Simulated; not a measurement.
A single point on `CBOC=[Se]`.

```yaml
crystal:
  periodic: [false, false, false]
  atoms:
    - {symbol: C, position_ang: [-1.234183, -0.459870, 0.338248]}
    - {symbol: B, position_ang: [0.069536, 0.076331, 0.983151]}
    - {symbol: O, position_ang: [1.271197, 0.222847, 0.313804]}
    - {symbol: C, position_ang: [1.527556, 0.349918, -0.977386]}
    - {symbol: Se, position_ang: [0.604085, 1.262912, -2.161533]}
    - {symbol: H, position_ang: [-1.945773, 0.371699, 0.260631]}
    - {symbol: H, position_ang: [-1.122007, -0.885255, -0.659177]}
    - {symbol: H, position_ang: [-1.703221, -1.191179, 1.003636]}
    - {symbol: H, position_ang: [0.155098, 0.346062, 2.145139]}
    - {symbol: H, position_ang: [2.460912, -0.144666, -1.243613]}
basis:
  gaussian: {orbitals: def2-QZVPP}
correlation: {method: mp2}
```

```sh
$ dft run in.yaml --threads 4 --pin off --events-out ev --progress --plain --max-ram 10444MiB
```

Shortened log:

```
Functional definition: HF
2864 factors; integrals over basis functions are off by at most 9.9e-4 eV
mean field evaluation 1: about -70152.1900 eV, gradient 3.8e1 eV
mean field evaluation 2: about -70152.3146 eV, gradient 3.8e1 eV
mean field evaluation 4: about -70155.7324 eV, gradient 4.8e0 eV
mean field evaluation 8: about -70155.8052 eV, gradient 3.4e-1 eV
mean field evaluation 16: about -70155.8060 eV, gradient 2.4e-6 eV
mean field -70155.80602396 eV, -2578.1783180674 hartree, gradient 2.4e-6 eV, S^2 0.000000; 0 other end points of the search recorded, 0 dependent functions left out; unrestricted orbitals would lower it
13 core orbitals not correlated: weight in the atoms' cores, before any rotation towards them, 1.000 or more for the frozen orbitals, at most 0.000 for the correlated occupied ones
reference -70155.80602396 eV, -2578.1783180674 hartree; 19, 19 occupied and 435, 435 virtual orbitals, 2864 factors
second order -34.93461157 eV of doubles, -0.00000000 eV of singles
Total energy: -70190.74063554 eV, -2579.4621413631 hartree
```

Run time 29 s (4 threads of an Intel Xeon Platinum 8175M on a shared host); peak host memory 3 GiB.
